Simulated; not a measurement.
Reactions of `[GeH3][CH2]CBr`.

Gas-phase electronic energies from the program, PBE0-D4/def2-TZVP geometries. CCSD(T)/CBS adds triple-zeta CCSD(T) − MP2 to the extrapolated MP2 energy (def2 sets, frozen cores). This one scheme is used for every species. DFT in def2-TZVPP. def2 core potentials past Kr. For Br, Ge, I, Se outer-core shells are correlated without core-valence functions, which leaves a few kJ/mol of doubt a bond. Scalar relativity is left out up to krypton. Each species was taken in one conformer, which may not be the lowest.

```tsv
reaction	CCSD(T)/CBS(def2) (kJ/mol)
`[GeH3][CH2]CBr` + HCl → `ClCBr` + `[CH3][GeH3]`	40
`[GeH3][CH2]CBr` + NH₃ → `N[CH2][GeH3]` + `CBr`	59
`[GeH3][CH2]CBr` + `[SiH3][SeH]` → `[SiH3][Se][GeH3]` + `CCBr`	-79
`[GeH3][CH2]CBr` + `O=CO` → `O=C[O][GeH3]` + `CCBr`	-48
`[GeH3][CH2]CBr` + `NCF` → `N[CH](F)[GeH3]` + `CCBr`	?
`[GeH3][CH2]CBr` + `[SiH3]S` → `[SiH3]S[CH2][GeH3]` + `CBr`	19
`[GeH3][CH2]CBr` + `CC#CS` → `CC#C[S][GeH3]` + `CCBr`	-65
`[GeH3][CH2]CBr` + HI → `BrCI` + `[CH3][GeH3]`	?
`[GeH3][CH2]CBr` + `N[SiH](O)F` → `O[SiH](F)[NH][GeH3]` + `CCBr`	?
```

**Question.** Fill in the missing values. (Best estimate.)

**Answer.** The calculation gave: `[GeH3][CH2]CBr` + `NCF` → `N[CH](F)[GeH3]` + `CCBr`: +18.0 kJ/mol; `[GeH3][CH2]CBr` + HI → `BrCI` + `[CH3][GeH3]`: +18.3 kJ/mol; `[GeH3][CH2]CBr` + `N[SiH](O)F` → `O[SiH](F)[NH][GeH3]` + `CCBr`: -23.6 kJ/mol.

Largest T1 diagnostic: 0.016, for `O=CO`.

Wall-clock times of runs on species here (2 to 12 atoms): PBE0-D4/def2-TZVPP single point (22 runs), 0.2 to 7 s each on 2 to 4 threads; PBE0-D4/def2-TZVP vibrational analysis (19 runs), 1.5 s to 3.5 min each on 2 to 4 threads, plus one NVIDIA H100 GPU for one of the runs. They ran on various AMD EPYC, Arm Neoverse and Intel Xeon processors (where recorded). Some hosts and some GPUs were shared, so the times are rough. The program was a development build.
